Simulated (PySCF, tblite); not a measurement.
C3H8BrFSi2.
Numbering: `[F:1]/[C:2]([SiH3:3])=[CH:4]/[CH2:5][SiH2:6][Br:7]` (hydrogens: H8, H9, H10 on Si3; H11 on C4; H12, H13 on C5; H14, H15 on Si6)

Structure used (GFN2-xTB), in Å, numbered top down from 1:
```xyz
15
C3H8BrFSi2 angstrom
F     -1.8289   -1.4560   -1.5575
C     -1.1804   -0.7819   -0.5602
Si    -2.3168    0.4604    0.3171
C      0.0904   -1.1085   -0.3593
C      0.9749   -0.4828    0.6584
Si     2.2667    0.6444   -0.1691
Br     1.2085    2.3642   -1.0805
H     -3.3564    0.8069   -0.6433
H     -2.8742   -0.2210    1.4917
H     -1.5482    1.6312    0.7363
H      0.5480   -1.8666   -0.9855
H      1.5026   -1.2631    1.2101
H      0.3811    0.0842    1.3760
H      3.1778    1.2185    0.8112
H      2.9506   -0.0218   -1.2674
```

Jobs on this species (15 atoms, 98 electrons) with PySCF (density fitting). Hardware of each: Arm Neoverse N1, one thread, no GPU (shared host). The host was shared with other jobs, so the times are rough.

Question: Rank these jobs by wall time, shortest first.
B. PBE0/pcSseg-1; shieldings, charges and field gradients, density and orbital grids written; 197 basis functions
C. CAM-B3LYP/def2-SVPD; 8 singlets by full TDDFT, 3 Tamm–Dancoff triplets, polarisability; 236 basis functions

Answer: B (76 s), C (2.2 min).

All jobs:

```
 level and settings                                                                        work  basis functions  SCF cycles  wall time
      PBE0/pcSseg-1  shieldings, charges and field gradients, density and orbital grids written              197          12       76 s
CAM-B3LYP/def2-SVPD           8 singlets by full TDDFT, 3 Tamm–Dancoff triplets, polarisability              236          11    2.2 min
```
